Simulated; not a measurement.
Effect of the nuclear size on neutral roentgenium, [Rn] 5f14 6d10 7s1. Calculated with a radial shooting solver on a logarithmic mesh with Libxc functionals: Dirac Kohn-Sham, PBE, spin-unpolarised, spherical densities, finite nucleus; Fermi nuclear charge, rms radius 6.05 fm. The rms radius is varied about that value; shifts are against it.

rms radius (fm)  total energy shift (eV)  density at nucleus (e/bohr^3)  1s1/2 shift (meV)  2s1/2 shift (meV)  6s1/2 shift (meV)  6p1/2 shift (meV)  7s1/2 shift (meV)  6d5/2 shift (meV)  7p1/2 (empty) shift (meV)
4.9749                              -814                       3.82e+07            -291000             -61400               -304              -43.4              -32.2               5.73                      -1.29
5.5257                              -400                      3.474e+07            -143000             -30100               -149              -21.4              -15.8               2.82                     -0.634
6.0522                                 0                      3.199e+07              0.000              0.000              0.000              0.000              0.000              0.000                      0.000
6.4335                               292                      3.026e+07             104000              22000                109               15.7               11.5              -2.06                      0.466
7.4624                              1090                      2.644e+07             389000              81700                405               58.7               42.7              -7.67                       1.75

Slopes of the eigenvalues against <r^2> in GHz/fm^2, as finite differences over the two radii next to the reference (eigenvalue slopes, not the field-shift constants of lines): 1s1/2 5510000, 2s1/2 1160000, 6s1/2 5750, 6p1/2 826, 7s1/2 608, 6d5/2 -109, 7p1/2 (empty) 24.5.

Timing: 5 timed runs behind this needed 0.22 s of wall time each, on one thread (processor not recorded).
